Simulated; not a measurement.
An input meant for tosylate (C₇H₇O₃S⁻) (charge -1, singlet; with a point charge).

```yaml
crystal:
  periodic: [false, false, false]
  atoms:
    - {symbol: C, position_ang: [-2.964890, 0.418538, -0.157319]}
    - {symbol: C, position_ang: [-1.471330, 0.212567, -0.064517]}
    - {symbol: C, position_ang: [-0.571449, 1.236371, -0.429996]}
    - {symbol: C, position_ang: [0.815135, 1.034480, -0.382909]}
    - {symbol: C, position_ang: [1.335033, -0.198396, 0.041974]}
    - {symbol: S, position_ang: [3.146937, -0.434002, 0.196780]}
    - {symbol: O, position_ang: [3.341187, -1.902508, -0.045379]}
    - {symbol: O, position_ang: [3.718729, 0.462880, -0.862246]}
    - {symbol: O, position_ang: [3.417384, 0.009068, 1.604637]}
    - {symbol: C, position_ang: [0.453685, -1.230077, 0.402256]}
    - {symbol: C, position_ang: [-0.931984, -1.022592, 0.354021]}
    - {symbol: H, position_ang: [-3.509825, -0.190949, 0.593109]}
    - {symbol: H, position_ang: [-3.242398, 1.481172, 0.001671]}
    - {symbol: H, position_ang: [-3.362325, 0.128537, -1.156484]}
    - {symbol: H, position_ang: [-0.972388, 2.211190, -0.759574]}
    - {symbol: H, position_ang: [1.528678, 1.816257, -0.686762]}
    - {symbol: H, position_ang: [0.888323, -2.195218, 0.705916]}
    - {symbol: H, position_ang: [-1.618493, -1.837310, 0.644833]}
basis:
  gaussian: {orbitals: cc-pVDZ, final_grid: {core_spheres: 8, valence_spheres: 7, degree: 23}, point_charges: [{charge: -1.00, position_ang: [6.874, -0.783, -0.981]}]}
total_charge: -1
hamiltonian: {xc: {name: PBE-QIDH}, pseudopotentials: {relativity: scalar}}
smearing: {width: 0.1}
output: {forces: true}
```

```sh
$ dft run in.yaml --threads 4 --pin off --events-out ev --progress --plain --max-ram 6963MiB
```

Output, abridged:

```
Error: YAML parse error: error: line 26 column 1: unknown field `smearing`, expected one of crystal, accuracy, basis, kpoints, hamiltonian, magnetization, projection, total_charge, correlation, batch, efield, external_charges, scf, relax, neb, saddle, md, ramp, phonons, dielectric, real_time, elastic, magnetic_configurations, gw, evaluate, workflow, output, checkpoint, execution
24 | total_charge: -1
25 | hamiltonian: {xc: {name: PBE-QIDH}, pseudopotentials: {relativity…
26 | smearing: {width: 0.1}
27 | output: {forces: true}
```

In this input the input holds a key that doesn't belong there. The input was rejected before any iteration.

Cost: the calculation behind this (18 atoms in its input) lasted 0.05 s of wall time on 4 threads of Arm Neoverse V1. The host was shared, and the program was a development build.
